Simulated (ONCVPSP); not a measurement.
## Pseudopotential generation for calcium: ONCV, PBE, scalar-relativistic.

The input file (ONCVPSP 4.0.1):

```
# ATOM AND REFERENCE CONFIGURATION
# atsym  z   nc   nv     iexc    psfile
  Ca 20.00    3    3        4      upf
#
#   n    l    f
    1    0    2.00
    2    0    2.00
    2    1    6.00
    3    0    2.00
    3    1    6.00
    4    0    2.00
#
# PSEUDOPOTENTIAL AND OPTIMIZATION
# lmax
    2
#
#   l,   rc,      ep,       ncon, nbas, qcut
    0    1.55    0.00    4    9    8.70
    1    1.40    0.00    4    7   12.40
    2    1.45    0.05    4    6    7.00
#
# LOCAL POTENTIAL
# lloc, lpopt,  rc(5),   dvloc0
    2    5    1.45    0.00
#
# VANDERBILT-KLEINMAN-BYLANDER PROJECTORs
# l, nproj, debl
    0    2    2.50
    1    2    2.50
    2    0    0.50
#
# MODEL CORE CHARGE
# icmod, fcfact, rcfact
    0    0.00    0.00
#
# LOG DERIVATIVE ANALYSIS
# epsh1, epsh2, depsh
   -3.00    5.00    0.02
#
# OUTPUT GRID
# rlmax, drl
    6.00    0.01
#
# TEST CONFIGURATIONS
# ncnf
    4
# nvcnf
#   n    l    f
    3
    3    0    2.00
    3    1    6.00
    4    0    1.00
#
    3
    3    0    2.00
    3    1    6.00
    4    0    0.00
#
    3
    3    0    2.00
    3    1    6.00
    4    0    1.50
#
    4
    3    0    2.00
    3    1    6.00
    4    0    1.00
    3    2    1.00
#
```

Command:

```bash
oncvpsp.x < Ca.dat > Ca.out
```

The program printed (shortened: citation, most of the input echo, consistency checks and plot data are left out):

```
ONCVPSP  (Optimized Norm-Conservinng Vanderbilt PSeudopotential)
scalar-relativistic version 4.0.1

test_data: rc < rc(lloc) for l = 1.  Not allowed.
ERROR: test_data found   1 ERROR; stopping
```

The run stopped because the input breaks a rule of the program: no channel may have a smaller radius than the local channel.

The run took about 0.01 s on one core of a shared server CPU.
